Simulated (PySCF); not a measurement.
Method: B3LYP-D3(BJ)/def2-TZVP // PBE-D3(BJ)/def2-SVP (PySCF). All species are isolated molecules in the gas phase. One relaxed conformer stands for a flexible species; it need not be the lowest. B3LYP has the VWN-RPA correlation part, as in Gaussian. 

Reference species: [Hf(NH2)(N(CH3)2)3] (neutral, multiplicity 1).

- mean distance from the central atom to its bonded neighbours = 2.467 Å
- HOMO = -5.65 eV
- coordination number = 7

After one change: the mean distance from the central atom to its bonded neighbours rises by 0.079 Å; the HOMO rises by 0.06 eV; the coordination number goes up by 1.

Problem. Which change was made? The new species is one of these.
A. [Hf(NH2)2(N(CH3)2)2]
B. [Hf(NH2)4]
C. [Hf(N(CH3)2)4]

Solution. C, [Hf(N(CH3)2)4]
